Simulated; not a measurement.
Coupled-cluster run, C9H14O3 (`C=C(C)C(=O)OC1CCCCO1`).

```yaml
crystal:
  periodic: [false, false, false]
  atoms:
    - {symbol: C, position_ang: [0.682493, 2.038275, -3.608328]}
    - {symbol: C, position_ang: [0.267512, 0.993526, -2.898122]}
    - {symbol: C, position_ang: [-0.451594, -0.181050, -3.475823]}
    - {symbol: C, position_ang: [0.552822, 1.016891, -1.434862]}
    - {symbol: O, position_ang: [1.131230, 1.896986, -0.850634]}
    - {symbol: O, position_ang: [0.074896, -0.083271, -0.834495]}
    - {symbol: C, position_ang: [0.315890, -0.211066, 0.554993]}
    - {symbol: C, position_ang: [-0.758487, 0.482136, 1.363876]}
    - {symbol: C, position_ang: [-0.556840, 0.172401, 2.841855]}
    - {symbol: C, position_ang: [-0.447905, -1.331251, 3.050091]}
    - {symbol: C, position_ang: [0.596570, -1.908012, 2.114059]}
    - {symbol: O, position_ang: [0.318927, -1.589035, 0.764160]}
    - {symbol: H, position_ang: [0.515618, 2.092677, -4.677820]}
    - {symbol: H, position_ang: [1.199533, 2.857451, -3.123862]}
    - {symbol: H, position_ang: [0.095315, -1.107866, -3.287856]}
    - {symbol: H, position_ang: [-1.435668, -0.304892, -3.017644]}
    - {symbol: H, position_ang: [-0.578959, -0.059196, -4.551859]}
    - {symbol: H, position_ang: [1.303592, 0.215049, 0.782560]}
    - {symbol: H, position_ang: [-1.727841, 0.107302, 1.020222]}
    - {symbol: H, position_ang: [-0.715443, 1.555947, 1.171097]}
    - {symbol: H, position_ang: [-1.373505, 0.592657, 3.433618]}
    - {symbol: H, position_ang: [0.363560, 0.656178, 3.190412]}
    - {symbol: H, position_ang: [-1.411356, -1.808381, 2.842353]}
    - {symbol: H, position_ang: [-0.181828, -1.567676, 4.084494]}
    - {symbol: H, position_ang: [1.594927, -1.528459, 2.384366]}
    - {symbol: H, position_ang: [0.626540, -2.997326, 2.163149]}
basis:
  gaussian: {orbitals: def2-TZVPP}
correlation: {method: ccsd_t}
```

```sh
$ dft run in.yaml --threads 6 --pin off --events-out ev --progress --plain --backend cuda
```

The program prints (abridged):

```
Functional definition: HF
3429 factors; integrals over basis functions are off by at most 1.0e-3 eV
mean field evaluation 1: about -15603.5492 eV, gradient 6.1e1 eV
mean field evaluation 2: about -15604.2510 eV, gradient 6.1e1 eV
mean field evaluation 4: about -15613.0639 eV, gradient 8.5e0 eV
mean field evaluation 8: about -15613.2601 eV, gradient 6.3e-1 eV
mean field evaluation 16: about -15613.2622 eV, gradient 2.5e-6 eV
mean field -15613.26215378 eV, -573.7768011024 hartree, gradient 2.5e-6 eV, S^2 0.000000; 0 other end points of the search recorded, 0 dependent functions left out; unrestricted orbitals would lower it
12 core orbitals not correlated: weight in the atoms' cores, before any rotation towards them, 1.000 or more for the frozen orbitals, at most 0.000 for the correlated occupied ones
reference -15613.26215378 eV, -573.7768011024 hartree; 34, 34 occupied and 522, 522 virtual orbitals, 3429 factors
second order -59.43074784 eV of doubles, -0.00000000 eV of singles
cycle   1  -59.50186665 eV  change   -7.1e-2 eV  update   1.7e-1
cycle   2  -60.94882329 eV  change    -1.4e0 eV  update   5.2e-2
cycle   3  -61.29905904 eV  change   -3.5e-1 eV  update   2.7e-2
cycle   4  -61.27345246 eV  change    2.6e-2 eV  update   6.8e-3
cycle   5  -61.27049115 eV  change    3.0e-3 eV  update   3.5e-3
cycle   6  -61.27316084 eV  change   -2.7e-3 eV  update   1.1e-3
cycle   7  -61.27270959 eV  change    4.5e-4 eV  update   5.5e-4
cycle   8  -61.27234387 eV  change    3.7e-4 eV  update   1.8e-4
cycle   9  -61.27241681 eV  change   -7.3e-5 eV  update   7.8e-5
cycle  10  -61.27247984 eV  change   -6.3e-5 eV  update   2.6e-5
perturbative correction -2.69267257 eV, -0.0989538918 hartree
Total energy: -15677.22730619 eV, -576.1274770962 hartree
```

Hardware: 6 threads of an AMD EPYC 7R13 on a shared host and a share of an NVIDIA H100 80 GB. Wall time 5.5 min, peak host memory 3.2 GiB.

The correlation energy is -63.965 eV, 4.2 % of it from (T); the T1 diagnostic reads 0.0129.
